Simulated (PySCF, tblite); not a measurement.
Species: C5H14OSi2.
SMILES with atom numbers: `[CH2:1]=[CH:2][CH2:3][Si:4]([CH3:5])([CH3:6])[O:7][SiH3:8]` (hydrogens: H9, H10 on C1; H11 on C2; H12, H13 on C3; H14, H15, H16 on C5; H17, H18, H19 on C6; H20, H21, H22 on Si8)

Cartesian coordinates in Å at the GFN2-xTB level; atoms count from 1:
```
atom  x, y, z in Å
C1     2.173    1.755    0.617
C2     1.865    0.473    0.711
C3     1.459   -0.382   -0.433
Si4   -0.424   -0.763   -0.372
C5    -0.807   -2.064    0.963
C6    -1.039   -1.311   -2.085
O7    -1.226    0.601    0.012
Si8   -1.451    2.103    0.577
H9     2.184    2.263   -0.333
H10    2.437    2.347    1.477
H11    1.865   -0.012    1.679
H12    2.015   -1.320   -0.407
H13    1.702    0.119   -1.370
H14   -0.469   -1.738    1.942
H15   -0.324   -3.011    0.744
H16   -1.875   -2.249    1.032
H17   -0.539   -2.216   -2.413
H18   -0.863   -0.545   -2.833
H19   -2.105   -1.510   -2.066
H20   -2.906    2.254    0.595
H21   -0.870    2.192    1.915
H22   -0.813    3.034   -0.352
```

Jobs on this species (22 atoms, 80 electrons) with PySCF (density fitting) and tblite. Hardware of each: an Arm Neoverse N1 with one thread, shared host. Other jobs ran on the host; a repeat could differ by tens of per cent or more.

```
level and settings                                     work  basis functions  SCF cycles  wall time
     PBE0/pcSseg-1  shieldings, charges and field gradients              220           ?          ?
          GFN2-xTB                        L-BFGS relaxation                –           –          –
          GFN2-xTB            Hessian by finite differences                –           –          –
```

Problem. Fill in the missing figures.

Solution. 
- PBE0/pcSseg-1; shieldings, charges and field gradients: 83 s, 12 SCF cycles
